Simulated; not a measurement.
Dispersion coefficients C6 (hartree bohr^6) between ground-configuration atoms and ions, from the Casimir-Polder integral (3/pi) of alpha_A(iw) alpha_B(iw). Calculated with a radial shooting solver on a logarithmic mesh with Libxc functionals: non-relativistic Kohn-Sham, exchange-only LDA, spin-polarised, spherical densities, point nucleus; open shells are filled with parallel spins first (spin-orbit coupling, left out, can overturn this in heavy ions). Response by self-consistent Sternheimer equations with the Hartree and adiabatic exchange-only LDA kernel. For heavy and open-shell atoms this level of theory can miss by tens of per cent.

C6,Ho2+,Ne+,At,He,Ho,Nd,Zn
Ho2+,43.23,,,,,,
Ne+,10.43,2.581,,,,,
At,142.2,31.91,574.8,,,,
He,9.245,2.182,32.14,2.027,,,
Ho,239.5,50.37,1165,55.33,3220,,
Nd,276.4,57.88,1358,63.92,3838,4584,
Zn,94.50,20.66,413.3,21.61,937.4,1100,310.3

Static polarisabilities (bohr^3): Ho2+ ([Xe] 4f11) 7.563, Ne+ ([He] 2s2 2p5) 1.454, At ([Hg] 6p5) 44.98, He ([He]) 1.765, Ho ([Xe] 4f11 6s2) 199.4, Nd ([Xe] 4f4 6s2) 251.7, Zn ([Ar] 3d10 4s2) 41.75. The combination rule 2 Ca Cb / ((alpha_b/alpha_a) Ca + (alpha_a/alpha_b) Cb) gives 1131 for Ho-At, against 1165 from the integral.

Timing: 7 timed runs behind this needed 0.18 to 8.3 s of wall time each (median 3.3 s), on one thread (processor not recorded).
